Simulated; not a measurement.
C$_{2}$H$_{8}$S$_{2}$Si, SMILES `CS[SiH](C)S`. Total charge 0; spin multiplicity 1.

Cartesian coordinates in Å:
```
C -1.0078 1.5915 -0.8849
S -1.7047 0.4916 0.3800
Si -0.1480 -0.9453 0.5500
C 1.4857 -0.2251 1.0813
S 0.2609 -1.9136 -1.3198
H -1.8107 2.2548 -1.2042
H -0.6579 1.0162 -1.7422
H -0.1936 2.1912 -0.4792
H -0.6802 -1.9080 1.5471
H 1.3743 0.2825 2.0417
H 1.8534 0.4973 0.3493
H 2.2347 -1.0135 1.1876
H -1.0060 -2.3195 -1.5068
```

Q: What are the harmonic wavenumbers in cm⁻¹ at PBE0-D4/def2-TZVP (finite differences of forces, unscaled)? (An estimate is asked.)

A: Computed: 72, 119, 138, 148, 169, 187, 240, 290, 459, 534, 637, 687, 728, 746, 778, 839, 879, 973, 987, 1274, 1346, 1444, 1448, 1469, 1478, 2224, 2713, 3053, 3064, 3140, 3145, 3155, 3162.

Q: Is this a minimum?

A: Yes, all 33 modes are real.

Q: Give the ideal-gas thermochemistry at 298.15 K and 1 bar (rigid rotor, harmonic oscillator; point group C1, symmetry number 1).

A: Zero-point energy 249.6 kJ/mol; H(298) − E = 275.7 kJ/mol; entropy 388.3 J/(mol·K), of which translation 169.0, rotation 118.2, vibration 101.1; G(298) − E = 159.9 kJ/mol. Modes under 100 cm⁻¹ are hindered rotations or soft bends, so the harmonic entropy is rough.

Q: And at 400, 500, 600, 800 and 1000 K?

A: 
```tsv
T (K)	H − E (kJ/mol)	S (J/mol/K)	G − E (kJ/mol)
400	290.6	431.1	118.2
500	307.4	468.4	73.2
600	325.9	502.2	24.6
800	367.0	561.2	-81.9
1000	412.5	611.8	-199.3
```

Wall-clock times of runs on this molecule (13 atoms): PBE0-D4/def2-TZVP relaxation, 45 s; PBE0-D4/def2-TZVP vibrational analysis, 4 min. They ran on 4 threads of Arm Neoverse V1. The hosts were shared with other jobs. The program was a development build.
